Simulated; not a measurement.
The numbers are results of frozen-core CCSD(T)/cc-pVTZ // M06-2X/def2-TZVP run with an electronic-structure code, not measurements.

Input:
```yaml
crystal:
  periodic: [false, false, false]
  atoms:
    - { symbol: B, position_ang: [1.522755, 0.314393, 0.312652] }
    - { symbol: C, position_ang: [0.05037, -0.07798, 0.118759] }
    - { symbol: C, position_ang: [-1.30931, -0.162065, -0.441366] }
    - { symbol: O, position_ang: [0.438322, -0.672071, 1.136059] }
    - { symbol: H, position_ang: [1.764994, 1.315933, 0.904584] }
    - { symbol: H, position_ang: [2.352561, -0.308198, -0.266906] }
    - { symbol: H, position_ang: [-1.728838, 0.844636, -0.484958] }
    - { symbol: H, position_ang: [-1.943642, -0.81903, 0.151469] }
    - { symbol: H, position_ang: [-1.239312, -0.516929, -1.471126] }
basis:
  gaussian: { orbitals: cc-pVTZ }
correlation:
  method: ccsd_t
```

Output:

```
Functional definition: HF
1087 factors; integrals over basis functions are off by at most 1.0e-3 eV
mean field evaluation 1: about -4846.9038 eV, gradient 3.2e1 eV
mean field evaluation 2: about -4846.9067 eV, gradient 3.2e1 eV
mean field evaluation 4: about -4849.4490 eV, gradient 5.3e0 eV
mean field evaluation 8: about -4849.5290 eV, gradient 7.7e-4 eV
mean field evaluation 16: about -4849.5260 eV, gradient 2.9e-1 eV
mean field -4849.52897222 eV, -178.2169026003 hartree, gradient 3.7e-6 eV, S^2 0.000000; 0 other end points of the search recorded, 0 dependent functions left out
4 core orbitals not correlated
reference -4849.52897222 eV, -178.2169026003 hartree; 11, 11 occupied and 175, 175 virtual orbitals, 1087 factors
second order -18.26882242 eV of doubles, -0.00000000 eV of singles
cycle   1  -18.37833099 eV  change   -1.1e-1 eV  update   1.1e-1
cycle   2  -18.89835125 eV  change   -5.2e-1 eV  update   3.7e-2
cycle   3  -19.04595239 eV  change   -1.5e-1 eV  update   2.0e-2
cycle   4  -19.03025688 eV  change    1.6e-2 eV  update   5.7e-3
cycle   5  -19.02917469 eV  change    1.1e-3 eV  update   2.6e-3
cycle   6  -19.02998831 eV  change   -8.1e-4 eV  update   7.3e-4
cycle   7  -19.02955548 eV  change    4.3e-4 eV  update   3.0e-4
cycle   8  -19.02960465 eV  change   -4.9e-5 eV  update   1.1e-4
cycle   9  -19.02966238 eV  change   -5.8e-5 eV  update   4.3e-5
cycle  10  -19.02964558 eV  change    1.7e-5 eV  update   2.0e-5
perturbative correction -0.82315344 eV, -0.0302503309 hartree
Total energy: -4869.38177124 eV, -178.9464795076 hartree
```

Cost: very roughly 50 core-seconds.
